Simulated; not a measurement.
Results of a calculation; reference values are marked as such.
Ionisation of the polonium ion Po+, [Hg] 6p3, to [Hg] 6p2 as the strength of local exchange is varied. Code: a radial shooting solver on a logarithmic mesh with Libxc functionals. Model: scalar-relativistic Kohn-Sham, Slater X-alpha exchange (alpha = 2/3 is LDA exchange), no correlation, spin-polarised, spherical densities, finite nucleus; open shells are filled with parallel spins first (spin-orbit coupling, left out, can overturn this in heavy ions); Fermi nuclear charge, rms radius 5.5628 fm.

| alpha | E(Po+) (hartree) | exchange (hartree) | IE (eV) | -e of the level emptied (eV) | <r> of it (bohr) |
|---|---|---|---|---|---|
| 0.622 | -22138.9478 | -356.0034 | 16.454 | 12.516 (6p) | 2.665 |
| 0.667 | -22164.8850 | -382.2153 | 16.987 | 13.024 (6p) | 2.637 |
| 0.683 | -22174.1147 | -391.5499 | 17.178 | 13.206 (6p) | 2.627 |
| 0.707 | -22187.9664 | -405.5663 | 17.467 | 13.482 (6p) | 2.613 |
| 0.715 | -22192.5856 | -410.2423 | 17.564 | 13.575 (6p) | 2.608 |
| 0.84 | -22264.8880 | -483.5568 | 19.109 | 15.057 (6p) | 2.536 |
| 0.848 | -22269.5235 | -488.2651 | 19.210 | 15.155 (6p) | 2.532 |
| 1.035 | -22378.1568 | -598.8716 | 21.638 | 17.503 (6p) | 2.434 |

NIST Atomic Spectra Database: 19 +/- 1.7 eV (semi-empirical). The Delta-SCF value meets it near alpha = 0.85. Open shells are spherical and high-spin; term and fine-structure splittings are not resolved. Spin-orbit splitting is averaged out at the scalar-relativistic level.

Cost: 16 timed runs behind this took 0.38 to 0.42 s of wall time each (median 0.4 s), on one thread (processor not recorded).
